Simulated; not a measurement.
All-electron atom: the americium ion Am35+ in [Kr] 4d10 4f14.

Calculated with a radial shooting solver on a logarithmic mesh with Libxc functionals: Dirac Kohn-Sham, PBE, spin-unpolarised, spherical densities, point nucleus.

Energy parts (hartree):
part                       energy
total                 -29923.1806
kinetic                37531.1632
electron-nucleus      -75470.9862
Hartree                 8481.7708
exchange-correlation    -465.1284

Orbitals (lengths in bohr, moments of r in powers of bohr; r(90%) holds 90 % of the orbital's charge):
orbital  occ.  eigenvalue (hartree)       <r^4>  <1/r>      <r>  r(90%)  small-component weight
1s1/2       2             -4648.254   1.641e-07  130.7  0.01299  0.0241                1.38e-01
2s1/2       2             -912.0948  0.00002187  33.27  0.05369  0.0852                3.27e-02
2p1/2       2             -881.6936  0.00001240  33.12  0.04329  0.0736                3.28e-02
2p3/2       4             -716.1556  0.00002476  23.67  0.05394  0.0877                2.73e-02
3s1/2       2             -262.1587   0.0007723  12.07   0.1398   0.207                1.13e-02
3p1/2       2             -248.4205   0.0006511  11.95   0.1311   0.199                1.13e-02
3p3/2       4             -209.7887    0.001074  9.443   0.1501   0.225                9.65e-03
3d3/2       4             -188.5010   0.0006714  9.348   0.1291   0.201                9.55e-03
3d5/2       6             -180.7904   0.0007732  8.860   0.1346   0.208                9.16e-03
4s1/2       2             -96.23535     0.01477  5.228   0.3003   0.429                4.24e-03
4p1/2       2             -89.97354     0.01480  5.115   0.2977   0.431                4.14e-03
4p3/2       4             -79.44834     0.02266  4.265   0.3327   0.479                3.55e-03
4d3/2       4             -69.60928     0.02245  4.103   0.3259   0.480                3.35e-03
4d5/2       6             -67.65277     0.02509  3.936   0.3359   0.494                3.21e-03
4f5/2       6             -54.75830     0.02224  3.711   0.3163   0.482                2.90e-03
4f7/2       8             -54.21317     0.02336  3.649   0.3209   0.488                2.84e-03
5s1/2       0             -47.72527      0.1751  2.616   0.5684   0.792                1.77e-03
5p1/2       0             -44.98277      0.1896  2.539   0.5776   0.809                1.71e-03
5p3/2       0             -41.44519      0.2608  2.241   0.6268   0.875                1.54e-03

The highest occupied level is 4f7/2 at -1475.2 eV. The density falls to 0.001 e/bohr^3 at r = 1.06 bohr. For comparison, the ionisation energy in NIST's Atomic Spectra Database is 1410 eV (theoretical). In exact Kohn-Sham theory the highest level is minus the ionisation energy; the functional's error, spin-orbit coupling or QED terms that a run lacks, the filling of open shells and the uncertainty of a tabulated value can all part the two.

The run behind this needed 0.15 s of wall time on one thread (processor not recorded).
